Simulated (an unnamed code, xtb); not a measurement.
C2H7ClSi3: 5 structures ranked

5 gas-phase structures of C2H7ClSi3, from a drawn sample of its isomers (lower ones may exist). Each was relaxed with GFN2-xTB; where two conformers were screened, the lower at r2SCAN-D4/def2-SVP is listed:

A. `C#C[Si@@H]([SiH3])[SiH2]Cl`, a singlet
B. `C#C[Si]([SiH3])([SiH3])Cl`, a singlet
C. `C#C[SiH2][Si@@H]([SiH3])Cl`, a singlet
D. `C#C[SiH2][SiH2][SiH2]Cl`, a singlet
E. `C#C[Si@@H](Cl)[SiH2][SiH3]`, a singlet

Estimate their order in r2SCAN-D4/def2-SVP energy at these geometries, lowest first.

Calculated order at r2SCAN-D4/def2-SVP: E (0.000), B (0.043), D (0.071), A (0.089), C (0.098) eV. Less than 1 kcal/mol parts E and B; B and D; D and A; A and C, so the order within those pairs means little.

Energies above the lowest of each column, in eV; the last columns are at PBE0-D3(BJ)/def2-SVP geometries:

| structure | GFN2-xTB | HF/STO-3G | r2SCAN-D4/def2-SVP | PBE0-D3(BJ)/def2-SVP | CCSD(T)/def2-SVP + ΔMP2/def2-TZVPP |
| --- | --- | --- | --- | --- | --- |
| E | 0.053 | 0.021 | 0.000 | 0.000 | 0.000 |
| B | 0.031 | 0.000 | 0.043 | 0.055 | 0.032 |
| D | 0.027 | 0.012 | 0.071 | 0.037 | 0.034 |
| A | 0.000 | 0.027 | 0.089 | 0.064 | 0.053 |
| C | 0.023 | 0.005 | 0.098 | 0.092 | 0.069 |

CCSD(T)/def2-SVP + ΔMP2/def2-TZVPP puts E lowest, with B and D within 1 kcal/mol; GFN2-xTB picks A. Flexible structures stand in one conformer each, not always the lowest. ΔMP2 is the change of the MP2 energy from the smaller to the larger basis.

Over these structures GFN2-xTB departs from r2SCAN-D4/def2-SVP by 0.043 eV on average once a common shift is removed. The r2SCAN-D4/def2-SVP energy: about 1.9 s on a shared host. (unnamed code, xtb 6.7.1.)

Hardware for the timed runs behind this: 2 threads of Intel Xeon 6975P-C (Granite Rapids). The machines were shared, and the unnamed code was a development build.
